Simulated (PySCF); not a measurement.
Highest harmonic wavenumber (cm⁻¹) of eight halogen compounds: PBE-D3(BJ) beside PBE0-D3(BJ), computed with PySCF for isolated molecules in the bases named; differences from unrounded values. The eight are the first of their class met in an unordered collection, after screening for sound electronic states; none was chosen by its value. Each level has its own optimised geometry.

```csv
molecule,basis,PBE0-D3(BJ),PBE-D3(BJ),difference
"C₄H₇FO, SMILES OC[C@@H]1[C@H](C1)F",def2-SVP,3883,3702,-181
"C3H4F2O, SMILES CO/C(F)=C/F",def2-SVP,3268,3162,-105
"2,2-difluoro-4-methyl-1,3-dioxole (C₄H₄F₂O₂), SMILES O1C(OC(C)=C1)(F)F",def2-SVP,3331,3238,-93
"C4H3FO2, SMILES O=C1C=C(F)OC1",def2-SVP,3311,3222,-90
"1-(chloromethyl)-1-methylcyclopropane (C5H9Cl), SMILES CC1(CCl)CC1",def2-SVP,3250,3158,-91
"C4H7FO2, SMILES F[C@@]1([C@H](O)[C@@H]1O)C",def2-SVP,3826,3624,-202
"C₅H₄F₂, SMILES FC1(C=CC=C1)F",def2-SVP,3275,3186,-89
"1-chloro-1-methylcyclopropane (C4H7Cl), SMILES CC1(Cl)CC1",def2-SVP,3260,3168,-92
```

PBE-D3(BJ) lies below PBE0-D3(BJ) in 8 and above it in 0 of the eight; the mean signed difference is -118 and the largest -202 cm⁻¹.
